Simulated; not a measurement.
An input meant for Hf(C5H4Me)Me3 (C₉H₁₆Hf) (charge 0, triplet).

```yaml
crystal:
  periodic: [false, false, false]
  atoms:
    - {symbol: Hf, position_ang: [-0.146957, 0.352199, -0.640195]}
    - {symbol: C, position_ang: [0.950959, -2.146617, 1.948278]}
    - {symbol: C, position_ang: [0.900959, -2.146617, 1.648278]}
    - {symbol: C, position_ang: [1.050456, 0.456966, 1.594730]}
    - {symbol: C, position_ang: [0.120535, 1.534202, 1.584226]}
    - {symbol: C, position_ang: [-1.186505, 0.985988, 1.582981]}
    - {symbol: C, position_ang: [-1.064174, -0.432961, 1.593537]}
    - {symbol: H, position_ang: [0.208040, -2.888626, 1.224583]}
    - {symbol: H, position_ang: [1.110511, -2.446270, 2.689640]}
    - {symbol: H, position_ang: [1.851052, -2.204986, 1.094763]}
    - {symbol: H, position_ang: [2.137456, 0.546789, 1.595540]}
    - {symbol: H, position_ang: [0.369339, 2.596138, 1.553021]}
    - {symbol: H, position_ang: [-2.118760, 1.551266, 1.557822]}
    - {symbol: H, position_ang: [-1.887173, -1.149122, 1.589349]}
    - {symbol: C, position_ang: [1.903803, 0.334163, -1.517425]}
    - {symbol: H, position_ang: [2.535699, -0.524320, -1.224054]}
    - {symbol: H, position_ang: [2.486800, 1.250260, -1.306537]}
    - {symbol: H, position_ang: [1.780850, 0.279108, -2.619137]}
    - {symbol: C, position_ang: [-1.166704, 2.102948, -1.569521]}
    - {symbol: H, position_ang: [-1.020575, 2.028037, -2.667127]}
    - {symbol: H, position_ang: [-0.780089, 3.091301, -1.260410]}
    - {symbol: H, position_ang: [-2.259108, 2.114943, -1.394278]}
    - {symbol: C, position_ang: [-1.153966, -1.429612, -1.526575]}
    - {symbol: H, position_ang: [-2.237406, -1.498956, -1.316278]}
    - {symbol: H, position_ang: [-0.706590, -2.401671, -1.247396]}
    - {symbol: H, position_ang: [-1.046989, -1.335035, -2.627585]}
basis:
  gaussian: {orbitals: def2-SVPD}
magnetization: {spin_polarized: true, initial_magnetization: 2}
hamiltonian: {xc: {name: B3LYP}, dispersion: d3bjatm}
scf: {omitted_lower_state_checks: [starts]}
output: {forces: true}
```

```sh
$ dft run in.yaml --threads 2 --pin off --events-out ev --progress --plain --max-ram 32768MiB --backend cuda --devices 0, --max-vram 18GiB
```

Shortened log:

```
Functional definition: B3LYP
  name "B3LYP"
  cite "Stephens, Devlin, Chabalowski & Frisch, J. Phys. Chem. 98, 11623 (1994) doi:10.1021/j100096a001"
  cite "Becke, Phys. Rev. A 38, 3098 (1988) doi:10.1103/PhysRevA.38.3098"
  cite "Lee, Yang & Parr, Phys. Rev. B 37, 785 (1988) doi:10.1103/PhysRevB.37.785"
  cite "Vosko, Wilk & Nusair, Can. J. Phys. 58, 1200 (1980) doi:10.1139/p80-159"
  parameter a0 = 0.2
  parameter ax = 0.72
  parameter ac = 0.81
  exchange = (1 - a0 - ax)*slater_x + ax*b88_x + a0*exact_x
  correlation = (1 - ac)*vwn_rpa_c + ac*lyp_c
these checks for a lower state are left out or cut short: starts
2883 factors; their error is unknown
mean field evaluation 1: about -10406.9839 eV, gradient 8.3e1 eV
mean field evaluation 2: about -10358.8366 eV, gradient 1.1e2 eV
mean field evaluation 4: about -10435.6744 eV, gradient 2.4e1 eV
mean field evaluation 8: about -10439.4855 eV, gradient 2.2e0 eV
mean field evaluation 16: about -10439.6439 eV, gradient 1.5e0 eV
a density is far from that of the atoms, so the factors are made again for it
3478 factors; integrals over basis functions are off by at most 1.2e-3 eV
mean field evaluation 32: about -10439.6807 eV, gradient 1.8e-5 eV
mean field -10439.68069762 eV, -383.6511893679 hartree, gradient 4.8e-6 eV, S^2 2.329143; 0 other end points of the search recorded, 0 dependent functions left out
the calculation of the forces begins
reference -10439.68114775 eV, -383.6512059097 hartree; 42, 40 occupied and 301, 303 virtual orbitals, 3478 factors
Total energy: -10440.99311328 eV, -383.6994197537 hartree
Atom 0 at    -0.146957     0.352199    -0.640195 Å, force    -0.042178    -0.710289     0.352236 eV/Å
Atom 1 at     0.950959    -2.146617     1.948278 Å, force   506.430600    13.127144  3068.519944 eV/Å
Atom 2 at     0.900959    -2.146617     1.648278 Å, force  -513.224225     1.956900 -3082.735632 eV/Å
Atom 3 at     1.050456     0.456966     1.594730 Å, force    -0.244808     1.216290     0.201353 eV/Å
Atom 4 at     0.120535     1.534202     1.584226 Å, force     2.318886    -1.159269     0.306887 eV/Å
Atom 5 at    -1.186505     0.985988     1.582981 Å, force    -1.025900    -2.579022     0.840784 eV/Å
Atom 6 at    -1.064174    -0.432961     1.593537 Å, force    -0.340674     1.497277    -2.149432 eV/Å
Atom 7 at     0.208040    -2.888626     1.224583 Å, force    -5.238835    -4.796863    -3.704951 eV/Å
Atom 8 at     1.110511    -2.446270     2.689640 Å, force     5.186834    -9.208585    22.936679 eV/Å
Atom 9 at     1.851052    -2.204986     1.094763 Å, force     6.267062     0.276708    -5.258878 eV/Å
Atom 10 at     2.137456     0.546789     1.595540 Å, force     0.174184     0.356413    -0.071988 eV/Å
Atom 11 at     0.369339     2.596138     1.553021 Å, force     0.072109     0.009763    -0.155937 eV/Å
Atom 12 at    -2.118760     1.551266     1.557822 Å, force    -0.033972     0.020465     0.245646 eV/Å
Atom 13 at    -1.887173    -1.149122     1.589349 Å, force    -0.439803     0.172804     0.449040 eV/Å
Atom 14 at     1.903803     0.334163    -1.517425 Å, force     0.284253    -0.064696    -0.005463 eV/Å
Atom 15 at     2.535699    -0.524320    -1.224054 Å, force    -0.104022     0.037057     0.092020 eV/Å
Atom 16 at     2.486800     1.250260    -1.306537 Å, force    -0.068127    -0.054694    -0.002401 eV/Å
Atom 17 at     1.780850     0.279108    -2.619137 Å, force    -0.040905     0.003940     0.064348 eV/Å
Atom 18 at    -1.166704     2.102948    -1.569521 Å, force    -0.061714     0.036466    -0.101513 eV/Å
Atom 19 at    -1.020575     2.028037    -2.667127 Å, force    -0.029625     0.042263     0.075266 eV/Å
Atom 20 at    -0.780089     3.091301    -1.260410 Å, force     0.038361    -0.082939     0.025458 eV/Å
Atom 21 at    -2.259108     2.114943    -1.394278 Å, force     0.069460    -0.045006     0.004062 eV/Å
Atom 22 at    -1.153966    -1.429612    -1.526575 Å, force     0.023509    -0.183111    -0.051175 eV/Å
Atom 23 at    -2.237406    -1.498956    -1.316278 Å, force     0.080617     0.042160     0.026436 eV/Å
Atom 24 at    -0.706590    -2.401671    -1.247396 Å, force    -0.056417     0.081668     0.036248 eV/Å
Atom 25 at    -1.046989    -1.335035    -2.627585 Å, force     0.005329     0.007155     0.060964 eV/Å
Dipole moment:    -0.126497     0.330191     0.603051 e Å
Checks for a lower state left out: starts
```

Question: What is wrong with this run?

Answer: One atom was put on top of another. The run converged. The result belongs to that input, not to the species as meant. The charge 0 triplet is spin-contaminated (final ⟨S²⟩ up to 2.33, 2.00 for a pure state).

The run behind this (26 atoms in its input) took 38 s of wall time on one NVIDIA H100 GPU, with 2 threads of AMD EPYC 7R13. The host and GPU were shared, and the program was a development build.
